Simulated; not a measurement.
**Cost against result**

Saddle point of CH$_{6}$ClNSi, singlet (CH₅N ([CH3][NH2]) + SiHCl ([SiH][Cl]) → CH₆ClNSi ([CH3][NH][SiH2][Cl]); bonds formed: Si1–H3; dative contacts that become bonds: Si1–N4; bonds broken: H3–N4), PBE0-D4/def2-TZVP structure:

```
10
angstrom
Si -0.6410 0.0611 -1.5648
Cl 1.0318 0.1010 -2.8240
H -1.4073 0.8781 -0.3755
N -0.1658 0.5563 0.1405
C 0.3632 -0.2632 1.2282
H -0.8319 -1.3982 -1.2996
H 0.1581 1.5165 0.1846
H -0.1369 -1.2303 1.2164
H 0.1919 0.2067 2.1984
H 1.4379 -0.4278 1.0957
```

Barriers are electronic and count from the start structure reached by relaxing down the imaginary mode.

Basis: as named in each row; cores frozen in the correlated methods. B3LYP uses VWN-RPA correlation. Extrapolation: Hartree–Fock as exp(−7.88 √X), correlation as X^−2.97.

Times are rough, for one single point on 4 threads of a shared host (Arm Neoverse V1).

The estimate by CCSD(T) at an estimated basis limit (MP2 extrapolated from triple and quadruple zeta, plus CCSD(T) − MP2 in triple zeta) is 1.723 eV.

```json
{"method": "HF", "basis": "STO-3G", "time (s)": "under 1", "barrier (eV)": "3.231", "method less estimate": "1.508"}
{"method": "PBE-D4", "basis": "STO-3G", "time (s)": "under 1", "barrier (eV)": "1.573", "method less estimate": "-0.151"}
{"method": "SPW92", "basis": "def2-SVP", "time (s)": "under 1", "barrier (eV)": "1.342", "method less estimate": "-0.382"}
{"method": "B3LYP-D4", "basis": "6-31G", "time (s)": "under 1", "barrier (eV)": "2.152", "method less estimate": "0.428"}
{"method": "PBE-D4", "basis": "def2-SVP", "time (s)": "under 1", "barrier (eV)": "1.454", "method less estimate": "-0.269"}
{"method": "PBE0-D4", "basis": "def2-SVP", "time (s)": "under 1", "barrier (eV)": "1.687", "method less estimate": "-0.036"}
{"method": "SPW92", "basis": "def2-TZVPP", "time (s)": "1", "barrier (eV)": "1.295", "method less estimate": "-0.428"}
{"method": "PBE-D4", "basis": "def2-TZVPP", "time (s)": "2", "barrier (eV)": "1.403", "method less estimate": "-0.320"}
{"method": "BLYP-D4", "basis": "def2-TZVPP", "time (s)": "2", "barrier (eV)": "1.512", "method less estimate": "-0.211"}
{"method": "B3LYP-D4", "basis": "def2-TZVPP", "time (s)": "2", "barrier (eV)": "1.665", "method less estimate": "-0.058"}
{"method": "BHLYP-D4", "basis": "def2-TZVPP", "time (s)": "2", "barrier (eV)": "1.918", "method less estimate": "0.195"}
{"method": "CCSD(T)", "basis": "def2-SVP", "time (s)": "3", "barrier (eV)": "1.898", "method less estimate": "0.175"}
{"method": "CAM-B3LYP-D4", "basis": "def2-TZVPP", "time (s)": "3", "barrier (eV)": "1.735", "method less estimate": "0.012"}
{"method": "PBE0-D4", "basis": "def2-TZVPP", "time (s)": "3", "barrier (eV)": "1.613", "method less estimate": "-0.110"}
{"method": "r2SCAN-D4", "basis": "def2-TZVPP", "time (s)": "4", "barrier (eV)": "1.456", "method less estimate": "-0.268"}
{"method": "RPA on PBE", "basis": "def2-TZVPP", "time (s)": "4", "barrier (eV)": "1.722", "method less estimate": "-0.001"}
{"method": "wB97M-V", "basis": "def2-SVP", "time (s)": "4", "barrier (eV)": "1.840", "method less estimate": "0.117"}
{"method": "r2SCAN0-D4", "basis": "def2-TZVPP", "time (s)": "4", "barrier (eV)": "1.642", "method less estimate": "-0.082"}
{"method": "B2PLYP", "basis": "def2-TZVPP", "time (s)": "5", "barrier (eV)": "1.656", "method less estimate": "-0.068"}
{"method": "PBE-QIDH", "basis": "def2-TZVPP", "time (s)": "5", "barrier (eV)": "1.713", "method less estimate": "-0.010"}
{"method": "wB97X-V", "basis": "def2-TZVPP", "time (s)": "6", "barrier (eV)": "1.758", "method less estimate": "0.035"}
{"method": "wB97M-V", "basis": "def2-TZVPP", "time (s)": "8", "barrier (eV)": "1.786", "method less estimate": "0.063"}
{"method": "B97M-V", "basis": "def2-TZVPP", "time (s)": "8", "barrier (eV)": "1.609", "method less estimate": "-0.114"}
{"method": "MP2", "basis": "def2-QZVPP", "time (s)": "22", "barrier (eV)": "1.630", "method less estimate": "-0.093"}
{"method": "CCSD(T)", "basis": "def2-TZVPP", "time (s)": "79", "barrier (eV)": "1.751", "method less estimate": "0.027"}
```

All methods are single points on the PBE0-D4 structures.

T1 diagnostic: at most 0.013. The restricted Hartree–Fock reference is unstable towards an unrestricted one at one or more of these structures.

Losses and insertions of silylenes and their heavier kin drive the gas-phase chemistry of silicon and germanium vapour deposition.

Labels in which every atom is bracketed show which atoms are joined, not bond orders.
